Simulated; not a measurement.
All-electron atom: neutral lutetium in [Xe] 4f14 5d1 6s2. All-electron calculation, scalar-relativistic Kohn-Sham, r2SCAN, spin-polarised, spherical densities, finite nucleus; open shells are filled with parallel spins first (spin-orbit coupling, left out, can overturn this in heavy ions); meta-GGA in the generalised Kohn-Sham scheme; Fermi nuclear charge, rms radius 5.37 fm. Program: a radial shooting solver on a logarithmic mesh with Libxc functionals.

Radial electron density D(r) = 4 pi r^2 rho(r):

```
   r/bohr * D(r) (the largest magnitude, 129, reaches the edge; | marks zero)
 0.001122 |  *
 0.001533 |    *
 0.002095 |       *
 0.002839 |            *
 0.003879 |                 *
 0.005299 |                         *
 0.007239 |                                *
 0.009811 |                                      *
   0.0134 |                                        *
  0.01831 |                                      *
  0.02502 |                                   *
  0.03418 |                                        *
  0.04632 |                                                  *
  0.06328 |                                                      *
  0.08645 |                                             *
   0.1181 |                                          *
   0.1601 |                                                 *
   0.2187 |                                       *
   0.2987 |                        *
   0.4081 |                           *
   0.5531 |                        *
   0.7556 |            *
    1.032 |      *
     1.41 |   *
    1.911 | *
    2.611 |*
    3.567 *
    4.873 *
    6.605 *
    9.023 *
    12.33 *
```

D(r) has 4 maxima, at r = 0.0132, 0.0594, 0.165, 0.449 bohr, and minima at 0.0252, 0.108, 0.316 bohr, inside which lie 1.91, 11.12, 29.77 electrons.

The run behind this took 0.29 s of wall time on one thread (processor not recorded).
